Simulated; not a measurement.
The europium ion Eu2+, configuration [Xe] 4f7 (the NIST ground configuration). Method: non-relativistic Kohn-Sham, LDA (Slater exchange, VWN5 correlation), spin-polarised, spherical densities, point nucleus; open shells are filled with parallel spins first (spin-orbit coupling, left out, can overturn this in heavy ions); relativity is left out, which matters for an element this heavy; computed with a radial shooting solver on a logarithmic mesh with Libxc functionals.

Unscreened Slater integrals over Kohn-Sham orbitals (hartree). They are taken over the spin-up orbitals.

F0(4f,4f): 1.0540
F2(4f,4f): 0.49174
F4(4f,4f): 0.30670
F6(4f,4f): 0.22014
F0(4f,5p): 0.65857
F2(4f,5p): 0.22435
G2(4f,5p): 0.11778
G4(4f,5p): 0.090521
F0(4f,5s): 0.72115
G3(4f,5s): 0.12741
F0(4f,4d): 1.1889
F2(4f,4d): 0.56323
F4(4f,4d): 0.35795
G1(4f,4d): 0.66146
G3(4f,4d): 0.41414
G5(4f,4d): 0.29244
F0(5p,5p): 0.54810
F2(5p,5p): 0.29494
F0(5p,5s): 0.57858
G1(5p,5s): 0.39546
F0(5p,4d): 0.69027
F2(5p,4d): 0.18516
G1(5p,4d): 0.049763
G3(5p,4d): 0.048802
F0(5s,5s): 0.61590
F0(5s,4d): 0.76230
G2(5s,4d): 0.068644
F0(4d,4d): 1.3755
F2(4d,4d): 0.69929
F4(4d,4d): 0.46762

Derived for the open shells (J is the average intra-shell exchange parameter used in DFT+U). 4f: F4/F2 = 0.624, F6/F2 = 0.448, J = (286 F2 + 195 F4 + 250 F6)/6435 = 0.03970 hartree.

Cost: the run behind this took 0.28 s (wall time) on one thread (processor not recorded).
